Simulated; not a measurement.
Species: Tb IV. Configuration: [Xe] 4f6 5d2 (not the ground configuration). Calculated with a radial shooting solver on a logarithmic mesh with Libxc functionals: Dirac Kohn-Sham, PBE, spin-unpolarised, spherical densities, point nucleus; open shells fill j = l - 1/2 first.

Unscreened Slater integrals over Kohn-Sham orbitals (cm^-1). Large and small components are both included. Empty in this configuration: 4f7/2.

\begin{tabular}{lr}
integral & value \\ \hline
F0(5d3/2,5d3/2) & 101390 \\
F2(5d3/2,5d3/2) & 53453 \\
F0(5d3/2,4f5/2) & 128820 \\
F2(5d3/2,4f5/2) & 33294 \\
G1(5d3/2,4f5/2) & 13898 \\
G3(5d3/2,4f5/2) & 11966 \\
F0(5d3/2,5p3/2) & 114210 \\
F2(5d3/2,5p3/2) & 57399 \\
G1(5d3/2,5p3/2) & 69428 \\
G3(5d3/2,5p3/2) & 43100 \\
F0(5d3/2,5p1/2) & 116200 \\
G1(5d3/2,5p1/2) & 65756 \\
F0(5d3/2,4f7/2) & 128660 \\
F2(5d3/2,4f7/2) & 33602 \\
G3(5d3/2,4f7/2) & 12202 \\
G5(5d3/2,4f7/2) & 9471.7 \\
F0(4f5/2,4f5/2) & 269390 \\
F2(4f5/2,4f5/2) & 129890 \\
F4(4f5/2,4f5/2) & 81878 \\
F0(4f5/2,5p3/2) & 163530 \\
F2(4f5/2,5p3/2) & 54443 \\
G2(4f5/2,5p3/2) & 24979 \\
G4(4f5/2,5p3/2) & 20047 \\
F0(4f5/2,5p1/2) & 171320 \\
G2(4f5/2,5p1/2) & 29309 \\
F0(4f5/2,4f7/2) & 268040 \\
F2(4f5/2,4f7/2) & 129220 \\
F4(4f5/2,4f7/2) & 81449 \\
G2(4f5/2,4f7/2) & 128900 \\
G4(4f5/2,4f7/2) & 81257 \\
G6(4f5/2,4f7/2) & 58568 \\
F0(5p3/2,5p3/2) & 134870 \\
F2(5p3/2,5p3/2) & 72991 \\
F0(5p3/2,5p1/2) & 138550 \\
G2(5p3/2,5p1/2) & 74164 \\
F0(5p3/2,4f7/2) & 163240 \\
F2(5p3/2,4f7/2) & 54812 \\
G2(5p3/2,4f7/2) & 25485 \\
G4(5p3/2,4f7/2) & 20391 \\
F0(5p1/2,5p1/2) & 142660 \\
F0(5p1/2,4f7/2) & 170990 \\
G4(5p1/2,4f7/2) & 23524 \\
F0(4f7/2,4f7/2) & 266710 \\
F2(4f7/2,4f7/2) & 128570 \\
F4(4f7/2,4f7/2) & 81035 \\
F6(4f7/2,4f7/2) & 58405 \\
\end{tabular}

The run behind this took 0.15 s of wall time on one thread of Arm Neoverse V2. The host was shared with other jobs, which can slow a run.
